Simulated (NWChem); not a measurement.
AlH5O3; SMILES of its parts O.[OH][AlH][OH]

```xyz
9

Al     0.2228    -0.0585    -0.4492
H      0.4768    -0.2638    -2.0027
O     -0.1376    -1.4354     0.5460
H      0.2277    -2.3148     0.4545
O      0.8999     1.3262     0.3514
H      1.7568     1.7184     0.1872
O     -1.5617     0.6517     0.0330
H     -1.2581     1.4129     0.5600
H     -1.8142    -0.0448     0.6654
```
Atoms are numbered in this order, from 1.

Level: PBE0/def2-SVP (NWChem), optimised geometry, unscaled harmonic frequencies. 

List the harmonic frequencies with IR intensities, and the thermochemistry.


```
frequency (cm⁻¹)  IR intensity (km/mol)
----------------  ---------------------
60                                  2.4
144                                27.9
199                               162.4
248                                60.8
265                                74.5
403                                29.1
442                                21.6
533                               150.7
567                               282.7
648                                94.0
684                                47.7
696                               409.3
746                                 0.2
753                               225.2
895                               212.9
1597                               82.6
1940                              219.8
3713                               67.7
3800                              228.8
4004                               98.7
4006                               59.4
```

The zero-point energy is 37.6 kcal/mol, the thermal correction to the enthalpy at 298.15 K (with zero-point energy) is 42.9 kcal/mol and the heat capacity Cv is 25.0 cal/(mol K). The entropy at 298.15 K and 1 atm (symmetry number 1) is 81.6 cal/(mol K) and the dipole moment is 1.27 D.

Rigid rotor and harmonic oscillator; modes under 100 cm⁻¹ make the entropy uncertain.
